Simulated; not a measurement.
Species: Fr III. Configuration: [Hg] 6p5. All-electron calculation, scalar-relativistic Kohn-Sham, exchange-only r2SCAN, spin-polarised, spherical densities, finite nucleus; open shells are filled with parallel spins first (spin-orbit coupling, left out, can overturn this in heavy ions); meta-GGA in the generalised Kohn-Sham scheme; Fermi nuclear charge, rms radius 5.6951 fm. Program: a radial shooting solver on a logarithmic mesh with Libxc functionals.

Normalised radial functions P(r) = r R(r), r in bohr:

r,6s up
0.002083,0.0774
0.002445,0.0840
0.002869,0.0906
0.003367,0.0967
0.003951,0.1020
0.004637,0.1059
0.005441,0.1080
0.006385,0.1074
0.007433,0.1037
0.008723,0.0955
0.01024,0.0822
0.01201,0.0629
0.0141,0.0373
0.01654,0.0055
0.01941,-0.0315
0.02278,-0.0713
0.02673,-0.1102
0.03137,-0.1426
0.03682,-0.1618
0.04321,-0.1603
0.0507,-0.1322
0.0595,-0.0751
0.06982,0.0069
0.08194,0.1008
0.09616,0.1843
0.1128,0.2297
0.1324,0.2120
0.1554,0.1207
0.1824,-0.0291
0.214,-0.1931
0.2511,-0.3075
0.2947,-0.3129
0.3458,-0.1848
0.4058,0.0459
0.4763,0.2964
0.5589,0.4631
0.6559,0.4633
0.7697,0.2754
0.9032,-0.0511
1.06,-0.4168
1.234,-0.7046
1.448,-0.8755
1.699,-0.8882
1.994,-0.7709
2.34,-0.5805
2.746,-0.3791
3.223,-0.2132
3.782,-0.1010
4.438,-0.0391
5.208,-0.0120
6.112,-0.0029
7.172,-0.0005
8.417,-0.0001
9.877,0.0000
11.59,0.0000
13.6,0.0000

6s up: eigenvalue -43.973 eV, 5 radial nodes at r = 0.0170, 0.0690, 0.177, 0.394, 0.883 bohr, <r> = 1.76 bohr, 90 % of the charge inside 2.52 bohr.

Run time: the run behind this needed 0.25 s of wall time on one thread (processor not recorded).
